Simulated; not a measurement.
Computed with an electronic-structure code on PBE0-D4/def2-TZVP structures; ΔE is electronic, products minus reactants. CCSD(T)/CBS adds triple-zeta CCSD(T) − MP2 to the extrapolated MP2 energy (def2 sets, frozen cores). This one scheme is used for every species, atoms too. DFT in def2-TZVPP. HSE06 is defined as in plane-wave codes. Open shells (•) are unrestricted, without spin–orbit coupling. Spin–orbit coupling would lower the free atoms: a little for B, C, Cl.

Consider the atomization: `C=C1B(Cl)C1C` → B• + 4 C• + Cl• + 6 H•.

| level | ΔE (kJ/mol) |
| --- | --- |
| BHLYP-D4 | 4804.0 |
| PBE | 5075.7 |
| HSE06 | 4999.1 |
| CAM-B3LYP | 4930.6 |

Question: What does CCSD(T)/CBS give? (Best estimate.)

Answer: Computed: +4912.3 kJ/mol. The listed levels differ from it by -108.3, 163.4, 86.8, 18.3 kJ/mol.

Question: What do rigid-rotor, harmonic-oscillator terms from PBE0-D4/def2-TZVP frequencies (298.15 K, 1 bar) make of the CCSD(T)/CBS value? (An estimate is asked.)

Answer: the program gave: ΔZPE = -237.4 kJ/mol, ΔH = +4728.0 kJ/mol, ΔS = 1291 J/(mol·K), ΔG = +4343.2 kJ/mol. Open shells count their whole term as degenerate.

Largest T1 diagnostic among the species: 0.014.

From PBE to PBE0 (25 % exact exchange), in def2-TZVPP and without D4, ΔE moves by −82.2 kJ/mol: exact exchange takes away binding that semilocal exchange gives to molecules. At CCSD(T), def2-SVP lies −168.1 kJ/mol from the extrapolated value and def2-TZVPP −111.1 kJ/mol: correlation converges slowly with the basis, and small sets miss more of it in the bonded molecule than in its fragments. Leaving LDA and LC-ωPBE aside and taking each functional with its dispersion term where it has one, the values, not all of them listed here, spread over 297.5 kJ/mol, from BHLYP-D4 to PBE-D4. LDA lies +609.4 kJ/mol from PBE without D4, its usual overbinding.

For atomizations the MP2-based limit and the directly extrapolated one differ by several kJ/mol either way, and by 10 to 25 for some Ge, Se and Sn compounds, so smaller differences from it don't rank the levels.

Wall-clock times of runs on species here (12 atoms): LC-wPBE/def2-TZVPP single point, 1.8 s; BHLYP-D4/def2-TZVPP single point, 2.1 s; PBE-D4/def2-TZVPP single point, 3.4 s; PBE0-D4/def2-TZVPP single point, 4 s; PBE0-D4/def2-TZVP vibrational analysis, 2 min; CCSD(T)/def2-TZVPP single point, 4.8 min. They ran on 4 threads of Arm Neoverse V1 (where recorded). Some hosts were shared, and the program was a development build.
